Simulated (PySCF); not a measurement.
C3H6GeO. Atoms are numbered in the order given.

```xyz
11

C      0.3181     3.6990     0.0000
C     -0.1084     2.5635     0.0000
C     -0.6431     1.1996     0.0000
O      0.4163     0.2594     0.0000
Ge     0.0404    -1.4953     0.0000
H      0.7019     4.7015     0.0000
H     -1.2932     1.0752    -0.8901
H     -1.2932     1.0752     0.8901
H      1.4131    -2.1713     0.0000
H     -0.7762    -1.8395    -1.2628
H     -0.7762    -1.8395     1.2628
```
Charge 0, spin multiplicity 1.

The structure is a stationary point at TPSSh-D3(BJ)/def2-SVP. The structure was generated by enumeration, and PubChem lists no compound with its InChIKey, so it may never have been made. The values are those of a single conformer.

Calculation: PBE0/def2-TZVP in PySCF.

ESP charges are fitted to the potential on shells at 1.4 to 2.0 van der Waals radii. Atomic charges (e):

```csv
atom,Löwdin,meta-Löwdin,ESP fit,IAO
C1,-0.10,-0.21,-0.50,-0.24
C2,-0.11,-0.03,0.08,-0.02
C3,-0.35,0.00,-0.02,-0.06
O4,-0.03,-0.59,-0.29,-0.61
Ge5,0.36,0.61,0.26,0.72
H6,0.13,0.18,0.33,0.21
H7,0.14,0.12,0.11,0.15
H8,0.14,0.12,0.11,0.15
H9,-0.06,-0.05,-0.01,-0.08
H10,-0.06,-0.07,-0.04,-0.11
H11,-0.06,-0.07,-0.04,-0.11
```
